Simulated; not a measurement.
`[F][GeH2][C](F)(F)F` and `N#CC(F)(F)F` differ in one atom or group.

PBE0-D4/def2-TZVP geometries, multiplicity 1.

Scalar relativity is left out up to krypton.

```csv
property,`[F][GeH2][C](F)(F)F`
size of the dipole moment (PBE/def2-TZVPP) / D,2.14
HOMO energy (PBE0/def2-TZVPP) / eV,-9.55
HOMO energy (B3LYP/def2-TZVPP) / eV,-9.35
size of the dipole moment (ωB97M-V/def2-TZVPP) / D,2.42
"ideal-gas entropy at 298 K and 1 bar (rigid rotor, harmonic PBE0-D4/def2-TZVP) / J/(mol·K)",360
LUMO energy (PBE/def2-TZVPP) / eV,-1.42
```

Problem. Give the same properties after the change, and the shifts. (An estimate is asked.)

Solution. The calculation gave: 
```tsv
property	`N#CC(F)(F)F`	shift
size of the dipole moment (PBE/def2-TZVPP) / D	1.48	-0.66
HOMO energy (PBE0/def2-TZVPP) / eV	-11.13	-1.58
HOMO energy (B3LYP/def2-TZVPP) / eV	-10.86	-1.51
size of the dipole moment (ωB97M-V/def2-TZVPP) / D	1.40	-1.02
ideal-gas entropy at 298 K and 1 bar (rigid rotor, harmonic PBE0-D4/def2-TZVP) / J/(mol·K)	298	-62
LUMO energy (PBE/def2-TZVPP) / eV	-1.91	-0.49
```

With PBE0 the HOMO falls by 1.58 eV and the LUMO falls by 0.26 eV, so the gap widens by about 1.32 eV. PBE moves the HOMO by -1.65 eV and ωB97M-V by -1.70 eV. The zero-point energy changes by -24.2 kJ/mol with -6 modes. Dipoles are sizes alone; their direction can turn. Modes under 60 cm⁻¹, often nearly free rotors, make the harmonic entropy too high.

B3LYP here is the variant with VWN-RPA as its local correlation; programs differ in this.

Positive LUMOs are unbound, so they and the gaps depend on the basis.

Wall times of runs on species here (6 to 8 atoms): PBE0-D4/def2-TZVPP single point (2 runs), 2.6 to 2.8 s each; B97M-V/def2-TZVPP single point (2 runs), 7 to 7.5 s each; wB97M-V/def2-TZVPP single point (2 runs), 8.5 to 10 s each; PBE0-D4/def2-TZVP relaxation (2 runs), 18 to 29 s each; PBE0-D4/def2-TZVP vibrational analysis (2 runs), 83 s to 2.3 min each. They ran on 2 to 4 threads of Arm Neoverse V1 (where recorded). Some hosts were shared with other jobs. The program was a development build.
